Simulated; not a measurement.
Reactions of C$_{2}$H$_{6}$O$_{2}$, SMILES `CC(O)O`.

Isolated molecules relaxed with PBE0-D4/def2-TZVP; ΔE leaves out vibrations. CBS: MP2 limit from def2 TZ/QZ plus the TZ coupled-cluster correction, frozen cores. This one scheme is used for every species. Functionals use def2-TZVPP. For Br, Ge outer-core shells are correlated without core-valence functions, which leaves a few kJ/mol of doubt a bond. Scalar relativity is left out up to krypton. Each species was taken in one conformer, which may not be the lowest.

```
                                         reaction  HF/CBS(def2) (kJ/mol)  ωB97X-V (kJ/mol)  CCSD(T)/CBS(def2) (kJ/mol)
 `CC(O)O` + `[OH][GeH3]` → `OC(O)[O][GeH3]` + CH₄                    -13               -13                          -6
`CC(O)O` + `CS[SiH](O)F` → `CO[SiH](F)SC` + `OCO`                     65                73                          78
                  `CC(O)O` + NH₃ → `CC(N)O` + H₂O                     10                 7                           1
   `CC(O)O` + `C[SiH2]Br` → `C[SiH](C)Br` + `OCO`                    -23               -27                         -29
```

Largest T1 diagnostic: 0.012, for `OC(O)[O][GeH3]`.

Wall times of runs on species here: PBE0-D4/def2-TZVP vibrational analysis (8 runs), 0.8 s to 2.1 min each. They ran on 2 to 4 threads of various AMD EPYC, Arm Neoverse and Intel Xeon processors (where recorded). Some shared hosts; development build.
